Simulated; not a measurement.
Reactions of C$_{3}$H$_{8}$Sn, SMILES `C=[CH][SnH2][CH3]`.

Isolated molecules relaxed with PBE0-D4/def2-TZVP; ΔE leaves out vibrations. CBS: MP2 limit from def2 TZ/QZ plus the TZ coupled-cluster correction, frozen cores. This one scheme is used for every species. Elements past krypton have def2 core potentials. For Ga, Ge, Sn outer-core shells are correlated without core-valence functions, which leaves a few kJ/mol of doubt a bond. Scalar relativity is left out up to krypton. One conformer a species, not always the lowest.

```json
{"reaction": "`C=[CH][SnH2][CH3]` + `C=C(N)N` → `C=C(N)NC` + `C=[CH][SnH3]`", "CCSD/CBS(def2) (kJ/mol)": "67"}
{"reaction": "`C=[CH][SnH2][CH3]` + `CCCO` → `C=COCCC` + `[CH3][SnH3]`", "CCSD/CBS(def2) (kJ/mol)": "28"}
{"reaction": "`C=[CH][SnH2][CH3]` + `CN(C)[SiH2]S` → `[CH3][SnH2][SiH2]S` + `C=CN(C)C`", "CCSD/CBS(def2) (kJ/mol)": "39"}
{"reaction": "`C=[CH][SnH2][CH3]` + `N[SiH2]CF` → `C=[CH][SnH]([CH3])[F]` + `C[SiH2]N`", "CCSD/CBS(def2) (kJ/mol)": "-187"}
{"reaction": "`C=[CH][SnH2][CH3]` + `[NH2][Sn][OH]` → `C[O][Sn][NH2]` + `C=[CH][SnH3]`", "CCSD/CBS(def2) (kJ/mol)": "87"}
{"reaction": "`C=[CH][SnH2][CH3]` + `[OH][AlH2]` → `[CH3][SnH2][O][AlH2]` + `C=C`", "CCSD/CBS(def2) (kJ/mol)": "-56"}
{"reaction": "`C=[CH][SnH2][CH3]` + HCl → `[CH3][SnH2][Cl]` + `C=C`", "CCSD/CBS(def2) (kJ/mol)": "-119"}
{"reaction": "`C=[CH][SnH2][CH3]` + `O[SiH2]O[Si](O)(O)O` → `[CH3][SnH2][SiH2]O` + `C=CO[Si](O)(O)O`", "CCSD/CBS(def2) (kJ/mol)": "175"}
{"reaction": "`C=[CH][SnH2][CH3]` + `[GaH2][GeH3]` → `C=[CH][GaH][GeH3]` + `[CH3][SnH3]`", "CCSD/CBS(def2) (kJ/mol)": "-20"}
```

**Question.** Give the CCSD(T)/CBS values in the same order. (Best estimate.)

**Answer.** The program gave: 67, 28, 38, -188, 88, -54, -115, 174, -21 kJ/mol.

Largest T1 diagnostic: 0.017, for `C[O][Sn][NH2]`.

Wall times of runs on species here (2 to 16 atoms): PBE0-D4/def2-TZVP relaxation (25 runs), 0.65 to 74 s each on 2 to 4 threads, plus one NVIDIA H100 GPU for 3 of the runs; PBE0-D4/def2-TZVP vibrational analysis (17 runs), 1.5 s to 3.2 min each on 2 to 4 threads. They ran on various AMD EPYC, Arm Neoverse and Intel Xeon processors (where recorded). Some hosts and some GPUs were shared with other jobs. The program was a development build.
